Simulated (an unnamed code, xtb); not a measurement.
## Relative energy of two structures of FH2InSiSn

Structure X is a singlet given by its coordinates and structure Y is a singlet given by its coordinates. Both are isolated molecules in the gas phase, relaxed with r2SCAN-D4/def2-SVP.

X (Å):

```xyz
6

F    -1.6532    0.9790   -2.7092
In   -1.2520    1.1063   -0.4996
Si    0.8687   -0.5821   -1.7945
Sn   -1.1555   -1.0381   -3.2087
H     1.8585   -1.5353   -1.1965
H     1.3653    0.8266   -1.5648
```

Close contacts (Å): F1–In2 2.25, F1–Sn4 2.14, In2–Si3 3.00, In2–Sn4 3.46, Si3–Sn4 2.51, Si3–H5 1.50, Si3–H6 1.51.

Y (Å):

```yaml
atoms:
  - { symbol: F, position_ang: [0.1126, 1.5053, -1.3257] }
  - { symbol: In, position_ang: [-0.9933, -0.4351, -0.0168] }
  - { symbol: Si, position_ang: [0.8351, 0.3293, -2.3084] }
  - { symbol: Sn, position_ang: [-0.4682, -1.6722, -2.9896] }
  - { symbol: H, position_ang: [2.2983, 0.6358, -2.1751] }
  - { symbol: H, position_ang: [-1.7821, -0.6750, -2.1534] }
```

Close contacts (Å): F1–Si3 1.69, In2–Si3 3.03, In2–Sn4 3.26, Si3–Sn4 2.48, In2–H6 2.29, Si3–H5 1.50, Sn4–H6 1.85.

Energies in hartree; the thermal terms are from r2SCAN-D4/def2-SVP harmonic frequencies (ideal gas, rigid rotor, one conformer each, 298.15 K, 1 atm) and include the zero-point energy:

```
                              X           Y
E, CCSD(T)/def2-SVP  −792.465490  −792.461105
    E, MP2/def2-SVP  −792.407651  −792.404125
  E, MP2/def2-TZVPP  −793.156449  −793.162119
  zero-point energy     0.017275     0.016963
       H(298 K) − E     0.025486     0.024792
       G(298 K) − E    −0.017400    −0.017535
```

Task: Correct the CCSD(T) difference for the basis set by the MP2 change, then work out ΔE, ΔE₀, ΔH and ΔG for X → Y in kcal/mol (1 Eh = 627.51 kcal/mol) and the equilibrium ratio [Y]/[X].

Result: 1. Differences Y − X: CCSD(T) +0.004385, MP2 in the small set +0.003526, MP2 in the large set −0.005670 Eh.
2. ΔE = +0.004385 + (−0.005670 − (+0.003526)) = −0.004811 Eh = −3.02 kcal/mol.
3. ΔE₀ = ΔE + ΔZPE = −0.004811 + (−0.000312) Eh = −3.21 kcal/mol.
4. ΔH = ΔE + (−0.000694) Eh = −3.45 kcal/mol.
5. ΔG = ΔE + (−0.000135) Eh = −3.10 kcal/mol, so ΔS = (ΔH − ΔG)/T = −4.9 J/(mol K).
6. kT = 0.9442 mEh, so K = [Y]/[X] = exp(−ΔG/kT) = exp(+5.24) ≈ 190.

The sums favour Y, but ΔE leans on the basis-set step (CCSD(T) alone has the other sign or is under 1 kcal/mol), so the order isn't settled. An error of 1 kcal/mol in ΔG would change K by a factor of 5.4. The basis-set step is large, which makes the value less sure. r2SCAN-D4/def2-SVP, HF/def2-SVP, MP2/def2-SVP, CCSD(T)/def2-SVP gave ΔE the other sign. Mirror images and further conformers aren't counted.

Other levels gave ΔE = +2.4 (r2SCAN-D4/def2-SVP); +6.4 (HF/def2-SVP); +2.2 (MP2/def2-SVP); +2.8 (CCSD(T)/def2-SVP) kcal/mol. The correlated steps freeze 14 core orbitals; the filled d shell of In and Sn is correlated, in a basis made for valence electrons. Atoms past krypton carry core potentials in the def2 sets, without spin–orbit terms. Programs: unnamed code.

The unnamed code was a development build.
